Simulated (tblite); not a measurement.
Record of a relaxation.

Species: C₆H₁₂BNSe.
Bonds: N1–B2, B2–C3, C3–Se4, Se4–C5, C5–C6, C6–C7, C3–C8, C8–C9, C3–C9, C5–C7. Hydrogens: H10, H11 on N1; H12 on B2; H13 on C5; H14, H15 on C6; H16, H17 on C7; H18, H19 on C8; H20, H21 on C9.

Computed with GFN2-xTB (tblite), gas phase: L-BFGS steps from a force-field or distance-geometry start until the largest atomic force falls under 0.01 eV/Å. 8 of its 185 geometries are shown.

Step 0: E = -713.4261 eV, largest atomic force 3.374 eV/Å
```
atom  x, y, z in Å  |  force x, y, z in eV/Å
N1     -2.373   -1.969    0.234    0.149   2.949   1.633
B2     -1.356   -0.939    0.705   -0.665  -2.729  -0.871
C3     -1.080    0.288   -0.217    0.132   0.686   0.825
Se4     0.344    0.012   -1.527    0.086   0.016  -1.008
C5      1.959    0.430   -0.517   -0.951  -0.617   0.886
C6      2.286   -0.663    0.482    0.653   0.249   0.387
C7      3.200   -0.383   -0.690    0.487   0.279   0.571
C8     -1.035    1.693    0.373   -0.263  -0.030  -0.820
C9     -2.174    1.271   -0.533   -0.365  -0.039  -0.040
H10    -2.955   -2.253    1.065    0.767  -0.067  -1.610
H11    -2.946   -1.548   -0.532    0.379  -0.883   0.967
H12    -0.601   -1.321    1.554   -0.575   0.445  -0.183
H13     1.969    1.439   -0.080    0.245  -0.361  -0.616
H14     2.599   -0.331    1.493   -0.302  -0.498  -0.763
H15     1.730   -1.615    0.420    0.374   0.751   0.248
H16     3.241   -1.228   -1.391    0.091   0.909   0.025
H17     4.137    0.209   -0.518   -0.822  -0.959  -0.260
H18    -1.190    1.755    1.455    0.068   0.350  -0.627
H19    -0.355    2.419   -0.127   -0.439  -0.552   0.862
H20    -2.231    1.667   -1.562    0.098  -0.030   0.745
H21    -3.178    1.082   -0.089    0.852   0.128  -0.352
```

Step 26: E = -714.5483 eV, largest atomic force 0.083 eV/Å
```
atom  x, y, z in Å  |  force x, y, z in eV/Å
N1     -2.437   -1.725    0.370    0.004  -0.008  -0.003
B2     -1.340   -0.960    0.697    0.043   0.039  -0.007
C3     -1.036    0.310   -0.191   -0.072   0.033   0.011
Se4     0.337    0.001   -1.591   -0.033  -0.012   0.009
C5      1.877    0.352   -0.460   -0.011   0.006  -0.017
C6      2.317   -0.689    0.519   -0.009   0.009   0.007
C7      3.159   -0.385   -0.680   -0.026  -0.059   0.052
C8     -1.056    1.706    0.359    0.014   0.012   0.000
C9     -2.136    1.261   -0.575    0.002   0.083   0.007
H10    -2.708   -2.567    0.848   -0.022  -0.033   0.028
H11    -3.038   -1.501   -0.405   -0.015  -0.033  -0.046
H12    -0.675   -1.252    1.614    0.043  -0.040   0.017
H13     1.926    1.396   -0.172    0.034  -0.004   0.035
H14     2.643   -0.365    1.497    0.042   0.013  -0.028
H15     1.772   -1.622    0.534    0.056   0.007  -0.021
H16     3.193   -1.126   -1.467    0.003   0.024   0.008
H17     4.088    0.154   -0.547   -0.064  -0.022  -0.007
H18    -1.280    1.821    1.411   -0.026   0.022  -0.047
H19    -0.347    2.430   -0.017    0.001   0.002   0.025
H20    -2.137    1.688   -1.568    0.000  -0.001  -0.015
H21    -3.127    1.091   -0.176    0.038  -0.038  -0.007
```

Step 53: E = -714.5585 eV, largest atomic force 0.024 eV/Å
```
atom  x, y, z in Å  |  force x, y, z in eV/Å
N1     -2.413   -1.752    0.361    0.004  -0.006   0.000
B2     -1.348   -0.943    0.696   -0.009   0.001   0.007
C3     -1.074    0.345   -0.172    0.013  -0.002  -0.016
Se4     0.321    0.000   -1.546   -0.019   0.007   0.012
C5      1.870    0.331   -0.422    0.007   0.001   0.000
C6      2.350   -0.713    0.536    0.009  -0.009  -0.001
C7      3.144   -0.406   -0.693   -0.002  -0.004   0.000
C8     -1.091    1.748    0.359   -0.001  -0.001  -0.003
C9     -2.154    1.302   -0.592    0.001   0.001   0.008
H10    -2.641   -2.611    0.832    0.004   0.012  -0.008
H11    -3.028   -1.556   -0.412    0.012   0.003   0.001
H12    -0.656   -1.242    1.593    0.000   0.006   0.010
H13     1.936    1.369   -0.119   -0.001   0.004  -0.003
H14     2.723   -0.383    1.494   -0.003  -0.007   0.003
H15     1.824   -1.655    0.572   -0.008   0.000  -0.005
H16     3.144   -1.141   -1.484    0.012   0.008  -0.003
H17     4.076    0.133   -0.596   -0.010  -0.007  -0.004
H18    -1.343    1.883    1.401   -0.011   0.011  -0.009
H19    -0.363    2.461   -0.006   -0.002  -0.001   0.006
H20    -2.135    1.712   -1.593    0.004  -0.009   0.013
H21    -3.152    1.136   -0.209    0.000  -0.007  -0.007
```

Step 79: E = -714.5633 eV, largest atomic force 0.035 eV/Å
```
atom  x, y, z in Å  |  force x, y, z in eV/Å
N1     -2.325   -1.755    0.349   -0.023  -0.020   0.008
B2     -1.345   -0.878    0.759    0.016  -0.014  -0.014
C3     -1.075    0.394   -0.136   -0.021   0.003   0.005
Se4     0.320    0.058   -1.507    0.024   0.010   0.010
C5      1.886    0.312   -0.385   -0.011  -0.013   0.004
C6      2.363   -0.790    0.508    0.004   0.000  -0.004
C7      3.142   -0.432   -0.717   -0.008   0.006   0.004
C8     -1.155    1.810    0.353    0.015  -0.006  -0.005
C9     -2.184    1.297   -0.602   -0.007   0.015   0.004
H10    -2.560   -2.610    0.824    0.011  -0.009   0.008
H11    -2.872   -1.613   -0.486    0.022   0.008   0.001
H12    -0.728   -1.109    1.729   -0.001   0.024  -0.012
H13     1.975    1.332   -0.029   -0.023  -0.020  -0.018
H14     2.754   -0.515    1.477    0.013  -0.014  -0.012
H15     1.821   -1.725    0.507   -0.012   0.020  -0.010
H16     3.114   -1.123   -1.548    0.004   0.008   0.018
H17     4.085    0.084   -0.613   -0.007  -0.007   0.014
H18    -1.435    1.965    1.386    0.004  -0.001  -0.015
H19    -0.448    2.537   -0.020    0.010   0.009   0.006
H20    -2.159    1.676   -1.614    0.003   0.005  -0.010
H21    -3.182    1.103   -0.236   -0.011  -0.005   0.018
```

Step 105: E = -714.5911 eV, largest atomic force 0.228 eV/Å
```
atom  x, y, z in Å  |  force x, y, z in eV/Å
N1     -1.705   -1.839    0.401    0.015   0.124  -0.162
B2     -1.302   -0.614    0.891   -0.061  -0.102  -0.015
C3     -1.127    0.583   -0.126    0.033   0.010   0.023
Se4     0.255    0.237   -1.510   -0.006  -0.005   0.033
C5      1.762    0.172   -0.282   -0.035  -0.011   0.027
C6      2.156   -1.135    0.333   -0.003   0.008   0.002
C7      3.032   -0.496   -0.700   -0.009  -0.014  -0.001
C8     -1.253    2.029    0.264    0.021  -0.016   0.017
C9     -2.287    1.413   -0.618    0.019  -0.029   0.008
H10    -1.821   -2.665    0.963   -0.018  -0.027  -0.012
H11    -1.905   -1.995   -0.581    0.075   0.027   0.214
H12    -1.088   -0.499    2.044   -0.028   0.030  -0.130
H13     1.814    1.071    0.323    0.015  -0.020  -0.018
H14     2.487   -1.132    1.363   -0.025  -0.010  -0.043
H15     1.593   -2.018    0.059    0.060   0.055  -0.002
H16     3.072   -0.940   -1.686   -0.015  -0.023   0.050
H17     3.970   -0.061   -0.384   -0.056   0.006  -0.027
H18    -1.513    2.246    1.290   -0.006   0.000   0.015
H19    -0.574    2.749   -0.172   -0.041   0.009  -0.023
H20    -2.310    1.713   -1.658    0.041  -0.020   0.010
H21    -3.266    1.199   -0.213    0.021   0.006   0.036
```

Step 131: E = -714.6235 eV, largest atomic force 0.057 eV/Å
```
atom  x, y, z in Å  |  force x, y, z in eV/Å
N1     -1.297   -1.806    0.468   -0.001   0.017  -0.001
B2     -1.367   -0.507    0.917   -0.056  -0.001  -0.002
C3     -1.141    0.659   -0.116   -0.024  -0.004   0.001
Se4     0.219    0.294   -1.505   -0.013   0.007  -0.003
C5      1.679    0.073   -0.243    0.026   0.014  -0.047
C6      2.076   -1.287    0.238   -0.040   0.034   0.022
C7      2.963   -0.538   -0.706    0.006  -0.004   0.010
C8     -1.296    2.114    0.238    0.000  -0.014   0.015
C9     -2.333    1.455   -0.600    0.008  -0.035  -0.002
H10    -1.470   -2.623    1.026    0.025  -0.019   0.034
H11    -1.079   -2.021   -0.493   -0.018  -0.009  -0.019
H12    -1.623   -0.286    2.039   -0.031   0.008  -0.013
H13     1.713    0.896    0.461    0.020   0.011  -0.030
H14     2.372   -1.381    1.272    0.027  -0.035  -0.007
H15     1.541   -2.143   -0.143    0.023  -0.017  -0.002
H16     3.010   -0.889   -1.728    0.025   0.013   0.027
H17     3.892   -0.127   -0.340   -0.010  -0.001  -0.012
H18    -1.540    2.354    1.262    0.012   0.016   0.046
H19    -0.651    2.836   -0.241    0.034   0.017   0.000
H20    -2.385    1.721   -1.648    0.003  -0.019   0.002
H21    -3.291    1.222   -0.159   -0.015   0.022  -0.019
```

Step 158: E = -714.6504 eV, largest atomic force 0.031 eV/Å
```
atom  x, y, z in Å  |  force x, y, z in eV/Å
N1     -1.319   -1.895    0.565    0.000  -0.013  -0.008
B2     -1.662   -0.591    0.837    0.014  -0.008   0.016
C3     -1.228    0.559   -0.139   -0.017  -0.010  -0.007
Se4     0.132    0.132   -1.514    0.001  -0.019   0.010
C5      1.669    0.108   -0.320   -0.001  -0.007   0.000
C6      2.161   -1.173    0.280   -0.011   0.008   0.001
C7      2.957   -0.492   -0.788   -0.001   0.000   0.002
C8     -1.191    1.998    0.316   -0.006  -0.003  -0.007
C9     -2.264    1.556   -0.611    0.003   0.001   0.001
H10    -1.562   -2.687    1.135   -0.001   0.008  -0.023
H11    -0.803   -2.144   -0.267   -0.007  -0.005   0.005
H12    -2.288   -0.340    1.795   -0.007   0.007   0.007
H13     1.704    1.005    0.287    0.011  -0.006  -0.009
H14     2.522   -1.151    1.298    0.011   0.010  -0.003
H15     1.657   -2.092    0.021    0.006  -0.006  -0.011
H16     2.977   -0.949   -1.768   -0.014   0.002   0.007
H17     3.881    0.001   -0.524   -0.007   0.012   0.016
H18    -1.449    2.198    1.345    0.027   0.014  -0.003
H19    -0.415    2.640   -0.078   -0.009   0.015   0.008
H20    -2.218    1.887   -1.640   -0.001   0.001   0.005
H21    -3.270    1.447   -0.231    0.008   0.000  -0.008
```

Step 184: E = -714.6523 eV, largest atomic force 0.007 eV/Å
```
atom  x, y, z in Å  |  force x, y, z in eV/Å
N1     -1.379   -1.912    0.538   -0.001   0.000  -0.006
B2     -1.661   -0.601    0.845   -0.002  -0.003  -0.001
C3     -1.220    0.545   -0.135   -0.002   0.000   0.000
Se4     0.126    0.092   -1.515    0.003   0.000   0.000
C5      1.665    0.112   -0.325   -0.001  -0.001  -0.001
C6      2.175   -1.150    0.297    0.001   0.000   0.002
C7      2.964   -0.473   -0.780   -0.001  -0.002  -0.003
C8     -1.162    1.987    0.309   -0.006   0.004  -0.001
C9     -2.252    1.550   -0.601    0.001  -0.006  -0.003
H10    -1.642   -2.705    1.097    0.002   0.001  -0.001
H11    -0.898   -2.166   -0.312    0.001   0.004   0.005
H12    -2.248   -0.339    1.825    0.001  -0.002   0.001
H13     1.688    1.020    0.266   -0.001   0.000   0.000
H14     2.535   -1.105    1.314    0.001  -0.001   0.005
H15     1.688   -2.081    0.050   -0.003   0.000   0.002
H16     2.995   -0.947   -1.751   -0.002   0.001  -0.004
H17     3.877    0.041   -0.519   -0.003   0.002   0.002
H18    -1.401    2.199    1.341    0.005   0.001   0.003
H19    -0.389    2.622   -0.101    0.000  -0.002  -0.002
H20    -2.215    1.874   -1.632    0.002   0.001   0.001
H21    -3.255    1.452   -0.210    0.005   0.002   0.002
```

**Question.** Summarise the path.

**Answer.** The energy falls by 1.2263 eV from step 0 to step 184; nine tenths of that is first reached at step 16. It rises by more than 0.2 meV at step 102. The largest force goes from 3.374 to 0.007 eV/Å. Among the bonds N1–B2 changes most, from 1.523 to 1.376 Å; the atoms move by 0.838 Å rms after alignment.

The cost below is that of the whole relaxation. The run took 2.6 s on Arm Neoverse N1, one thread, shared host.
